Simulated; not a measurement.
The numbers below are computed, except where a source is named.
Bh1.4+, 105.6 electrons, occupied as [Hg] 5f14 6p(1/2: 2, 3/2: 3.6) 6d4 7s2 (fractional occupations, a model configuration). Code: a radial shooting solver on a logarithmic mesh with Libxc functionals. Model: Dirac Kohn-Sham, PBE, spin-unpolarised, spherical densities, point nucleus; open shells fill j = l - 1/2 first.

Normalised radial functions P(r) = r R(r) (large component), r in bohr:

r,6p3/2
0.001021,0.0025
0.001394,0.0043
0.001905,0.0074
0.002602,0.0127
0.003527,0.0210
0.004818,0.0347
0.006582,0.0558
0.008992,0.0861
0.01228,0.1258
0.01665,0.1679
0.02274,0.1988
0.03107,0.1874
0.04245,0.0987
0.05799,-0.0714
0.07923,-0.2410
0.1074,-0.2414
0.1467,0.0271
0.2004,0.3434
0.2738,0.2479
0.374,-0.2821
0.511,-0.5302
0.6925,-0.0204
0.9461,0.7496
1.293,1.0090
1.766,0.7104
2.412,0.3023
3.296,0.0749
4.466,0.0101
6.102,0.0005
8.336,0.0000

6p3/2: eigenvalue -51.262 eV, 4 radial nodes at r = 0.0515, 0.143, 0.321, 0.698 bohr, <r> = 1.39 bohr, 90 % of the charge inside 2.00 bohr.

The calculation behind this took 0.22 s (wall time) on one thread (processor not recorded).
